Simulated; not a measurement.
All-electron atom: Sg XII in [Rn] 5f9. Method: Dirac Kohn-Sham, PBE, spin-unpolarised, spherical densities, finite nucleus; open shells fill j = l - 1/2 first; Fermi nuclear charge, rms radius 5.97 fm (estimated from 0.836 A^(1/3) + 0.57 fm); computed with a radial shooting solver on a logarithmic mesh with Libxc functionals.

Radial electron density D(r) = 4 pi r^2 rho(r):

```
   r/bohr * D(r) (the largest magnitude, 213, reaches the edge; | marks zero)
0.0009653 |            *
 0.001115 |              *
 0.001287 |                 *
 0.001487 |                   *
 0.001703 |                      *
 0.001967 |                         *
 0.002272 |                             *
 0.002624 |                                *
  0.00303 |                                   *
   0.0035 |                                       *
 0.004009 |                                         *
  0.00463 |                                            *
 0.005348 |                                             *
 0.006176 |                                              *
 0.007132 |                                              *
 0.008237 |                                             *
 0.009437 |                                           *
   0.0109 |                                         *
  0.01259 |                                        *
  0.01454 |                                       *
  0.01679 |                                        *
  0.01923 |                                          *
  0.02221 |                                              *
  0.02565 |                                                  *
  0.02963 |                                                     *
  0.03421 |                                                      *
  0.03951 |                                                    *
  0.04527 |                                                 *
  0.05228 |                                             *
  0.06038 |                                            *
  0.06973 |                                              *
  0.08053 |                                                   *
    0.093 |                                                      *
   0.1066 |                                                     *
   0.1231 |                                               *
   0.1421 |                                        *
   0.1641 |                                    *
   0.1895 |                                      *
   0.2172 |                                         *
   0.2508 |                                        *
   0.2896 |                                  *
   0.3345 |                        *
   0.3863 |                  *
   0.4461 |               *
   0.5111 |               *
   0.5903 |              *
   0.6817 |            *
   0.7873 |         *
   0.9093 |      *
     1.05 |    *
    1.203 |   *
    1.389 | *
    1.605 |*
    1.853 *
     2.14 *
    2.472 *
    2.832 *
     3.27 *
```

D(r) has 4 maxima, at r = 0.00648, 0.0337, 0.0968, 0.232 bohr, and minima at 0.0147, 0.0594, 0.168 bohr, inside which lie 2.18, 10.67, 30.37 electrons.

Cost: the calculation behind this took 0.24 s of wall time on one thread (processor not recorded).
